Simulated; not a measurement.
Reactions of `C=[CH][Ga]([CH3])[Cl]`.

Gas-phase electronic energies from the program, PBE0-D4/def2-TZVP geometries. CCSD(T)/CBS adds triple-zeta CCSD(T) − MP2 to the extrapolated MP2 energy (def2 sets, frozen cores). This one scheme is used for every species, atoms too. For atomizations the MP2-based limit and the directly extrapolated one differ by several kJ/mol either way, and by 10 to 25 for some Ge, Se and Sn compounds, so smaller differences from it don't rank the levels. No spin–orbit coupling; open shells (•) take unrestricted orbitals. Spin–orbit coupling would lower the free atoms: a little for C, Cl; clearly for Ga. Bonds to Ga, Se are less sure, by a few kJ/mol each and by 10 to 20 or more in all where they break to atoms, as the def2 sets lack core-valence functions. Scalar relativity is left out up to krypton. One conformer a species, not always the lowest.

```
                                                               reaction  CCSD/CBS(def2) (kJ/mol)  CCSD(T)/CBS(def2) (kJ/mol)
  `C=[CH][Ga]([CH3])[Cl]` + `C=C(N)O` → `C=COC(=C)N` + `[CH3][GaH][Cl]`                       77                          77
       `C=[CH][Ga]([CH3])[Cl]` + HCl → `[CH3][Ga]([Cl])[Cl]` + ethylene                     -120                        -117
`C=[CH][Ga]([CH3])[Cl]` + `N=C=O` → `[CH3][Ga]([Cl])[N]=C=O` + ethylene                      -87                         -84
     `C=[CH][Ga]([CH3])[Cl]` + H₂Se → `[CH3][Ga]([Cl])[SeH]` + ethylene                     -108                        -107
                 `C=[CH][Ga]([CH3])[Cl]` + H₂ → `C=[CH][GaH][Cl]` + CH₄                      -27                         -23
  `C=[CH][Ga]([CH3])[Cl]` + `[SiH3]S` → `C=CS[SiH3]` + `[CH3][GaH][Cl]`                       50                          48
             `C=[CH][Ga]([CH3])[Cl]` + H₂ → `[CH3][GaH][Cl]` + ethylene                      -17                         -11
                          `C=[CH][Ga]([CH3])[Cl]` → `C=C[CH2][GaH][Cl]`                       41                          41
           `C=[CH][Ga]([CH3])[Cl]` + H–F → `C=[CH][Ga]([CH3])[F]` + HCl                       35                          36
                      `C=[CH][Ga]([CH3])[Cl]` → 3 C• + Cl• + Ga• + 6 H•                     4040                        4100
```

Largest T1 diagnostic: 0.018, for `N=C=O`.

Wall times of runs on species here (2 to 13 atoms): PBE0-D4/def2-TZVP relaxation (19 runs), 0.15 s to 1.8 min each; PBE0-D4/def2-TZVP vibrational analysis (18 runs), 0.15 s to 4.6 min each. They ran on 2 to 4 threads of various AMD EPYC, Arm Neoverse and Intel Xeon processors (where recorded). Some hosts were shared with other jobs. The program was a development build.
